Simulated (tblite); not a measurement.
Problem. Give a GFN2-xTB geometry of `C1CP(CC[PH]1=O)C(F)(F)F`.

Solution. 
```xyz
20
C5H9F3OP2 angstrom
O     -2.2009    0.3791   -1.5452
P     -2.0625    0.0485   -0.1280
C     -1.1516    1.3141    0.8396
C      0.2730    1.3701    0.2951
P      1.1599   -0.1898    0.7751
C      2.6504    0.0604   -0.3592
F      2.3454    0.3582   -1.6304
F      3.4064   -1.0463   -0.3939
F      3.4252    1.0561    0.0942
C      0.2489   -1.3628   -0.3406
C     -1.1765   -1.5292    0.1786
H     -3.2712   -0.0999    0.5546
H     -1.6599    2.2699    0.6830
H     -1.1643    1.0779    1.9044
H      0.2434    1.4714   -0.7962
H      0.8184    2.2215    0.7148
H      0.2215   -0.9714   -1.3643
H      0.7786   -2.3210   -0.3418
H     -1.1893   -1.7866    1.2385
H     -1.7001   -2.3095   -0.3813
```

Any rigid rotation of these coordinates is as good. Atoms count from 1 in this order. The C–P distances run from 1.835 Å (P2–C3, drawn single) to 1.890 Å (P5–C6, drawn single), a spread of 0.055 Å. P5 (phosphine phosphorus) is pyramidal (angles 98.1°, 96.3° and 96.3°, sum 290.7°, 0.94 Å off the plane of its three neighbours). Of the pairs four or more bonds apart, F7···H17 is among the closest relative to their van der Waals radii: 2.52 Å, 94 % of the sum of Bondi's values. P2 (phosphoryl phosphorus) is distorted tetrahedral (angles from 104.2° to 114.6°).

Bonds between heavy atoms (Å): O1=P2 1.462, P2–C3 1.835, C3–C4 1.526, C4–P5 1.858, P5–C6 1.890, C6–F7 1.341, C6–F8 1.341, C6–F9 1.341, P5–C10 1.858, C10–C11 1.526, P2–C11 1.835.

Structure optimised with GFN2-xTB, isolated species.

Point group: Cs (tolerance 0.08 Å). Its GFN2-xTB frequencies are all real (lowest 38 cm⁻¹). The numbers are those of one conformer (O1–P2–C3–C4 -64°, P2–C3–C4–P5 -70°, C3–C4–P5–C6 168°, C4–P5–C10–C11 -71°). 3 starts were optimised and ended at 0.00, 3.12 and 3.17 kcal/mol (GFN2-xTB); the lowest of these is shown.

All values are computed, not measured.

Wall time of the runs with 20 atoms in the input: GFN2-xTB geometry optimisation, 0.34 s; GFN2-xTB harmonic vibrations run, 1.1 s. They ran on one thread of Arm Neoverse V1. Each time covers all that its run computed. The hosts were shared with other jobs, which can slow a run.
